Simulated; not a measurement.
IrC₆⁻, relaxed as a singlet with RKS r2SCAN-D4/def2-SVPD, starting from the GFN2-xTB geometry. Force threshold 0.02 eV/Å.

In the def2 sets Ir takes a core potential; there is no spin–orbit coupling. The restricted singlet is unstable towards broken spin symmetry in Hartree–Fock (as tested in another run); at r2SCAN-D4/def2-SVPD this wasn't settled. Another isomer (singlet) lies 1.83 eV lower at PBE0-D4/def2-TZVPD; other spin states weren't run for this one.

Start:

```csv
atom,x (Å),y (Å),z (Å)
Ir1,0.370,-0.954,1.651
C2,-0.097,2.432,-1.237
C3,-0.009,1.305,-0.517
C4,-0.040,-2.678,0.847
C5,-0.186,3.479,-1.930
C6,0.101,0.319,0.236
C7,-0.140,-3.902,0.949
```

| step | energy (eV) | largest force component (eV/Å) | SCF passes |
| --- | --- | --- | --- |
| 1 | -9046.0432 | 5.759 | 89 |
| 2 | -9046.8376 | 1.218 | 31 |
| 3 | -9046.8751 | 0.169 | 28 |
| 4 | -9046.8753 | 0.210 | 34 |
| 5 | -9046.8773 | 0.112 | 31 |
| 6 | -9046.8778 | 0.074 | 28 |
| 7 | -9046.8779 | 0.011 | 29 |

Force components are those of the run's own axes.

End:

| atom | x (Å) | y (Å) | z (Å) |
| --- | --- | --- | --- |
| Ir1 | 0.309 | -1.015 | 1.457 |
| C2 | -0.095 | 2.457 | -1.237 |
| C3 | 0.011 | 1.385 | -0.471 |
| C4 | -0.029 | -2.710 | 0.896 |
| C5 | -0.197 | 3.499 | -1.980 |
| C6 | 0.130 | 0.382 | 0.315 |
| C7 | -0.130 | -3.998 | 1.020 |

By distances, no bond broke or formed. The bond that changes most is Ir1–C4, from 1.95 to 1.82 Å (atoms count from 1).

No frequencies were taken in this run, so the end may be a saddle point.

Hardware: 4 threads of Arm Neoverse V1 on a shared host. Wall time 18 s.
